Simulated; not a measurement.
`N[B]([GeH3])CF` + `C=CC(C)=S` → `C[C](=S)[GeH3]` + `C=CB(N)CF`  (formal exchange of groups at a Ge–B bond)

Calculated with an electronic-structure code (gas phase, PBE0-D4/def2-TZVP geometries, no zero-point term in ΔE). CBS: MP2 limit from def2 TZ/QZ plus the TZ coupled-cluster correction, frozen cores. Functionals use def2-TZVPP. B3LYP here is the variant with VWN-RPA as its local correlation; programs differ in this. For Ge outer-core shells are correlated without core-valence functions, which leaves a few kJ/mol of doubt a bond. Scalar relativity is left out up to krypton. Each species was taken in one conformer, which may not be the lowest.

```json
{"level": "r2SCAN-D4", "ΔE (kJ/mol)": "6.6", "difference from CCSD(T)/CBS": "8.6"}
{"level": "B3LYP-D4", "ΔE (kJ/mol)": "2.3", "difference from CCSD(T)/CBS": "4.3"}
{"level": "r2SCAN", "ΔE (kJ/mol)": "6.5", "difference from CCSD(T)/CBS": "8.5"}
{"level": "PBE0", "ΔE (kJ/mol)": "7.1", "difference from CCSD(T)/CBS": "9.1"}
{"level": "HF/def2-TZVPP", "ΔE (kJ/mol)": "-8.8", "difference from CCSD(T)/CBS": "-6.8"}
{"level": "MP2/def2-TZVPP", "ΔE (kJ/mol)": "-3.4", "difference from CCSD(T)/CBS": "-1.4"}
{"level": "MP2/def2-QZVPP", "ΔE (kJ/mol)": "-3.6", "difference from CCSD(T)/CBS": "-1.6"}
{"level": "SCS-MP2/def2-QZVPP", "ΔE (kJ/mol)": "-6.8", "difference from CCSD(T)/CBS": "-4.8"}
{"level": "MP2/CBS(def2)", "ΔE (kJ/mol)": "-3.1", "difference from CCSD(T)/CBS": "-1.1"}
{"level": "CCSD/CBS(def2)", "ΔE (kJ/mol)": "-4.2", "difference from CCSD(T)/CBS": "-2.2"}
{"level": "CCSD(T)/CBS", "ΔE (kJ/mol)": "-2.0", "difference from CCSD(T)/CBS": "0"}
```

Largest T1 diagnostic among the species: 0.017.

In def2-TZVPP, CCSD(T) changes the Hartree–Fock value by +6.5 kJ/mol (the triples alone add +2.2 kJ/mol) and MP2 changes it by +5.4 kJ/mol.

CCSD(T)/CBS has its own doubt, a few kJ/mol and more with outer-core shells, so smaller differences from it don't rank the levels.

Wall-clock times of runs on species here (10 to 13 atoms): PBE0-D4/def2-TZVPP single point (4 runs), 2.7 to 4.1 s each; B3LYP-D4/def2-TZVPP single point (4 runs), 4.4 to 6.5 s each; r2SCAN-D4/def2-TZVPP single point (4 runs), 4.5 to 6.5 s each; MP2/def2-QZVPP single point (4 runs), 24 to 39 s each; PBE0-D4/def2-TZVP relaxation (4 runs), 23 to 75 s each; CCSD(T)/def2-TZVPP single point (4 runs), 2.2 to 7.4 min each. They ran on 4 threads of Arm Neoverse V1 or Arm Neoverse V2. The hosts were shared, so the times are rough. The program was a development build.
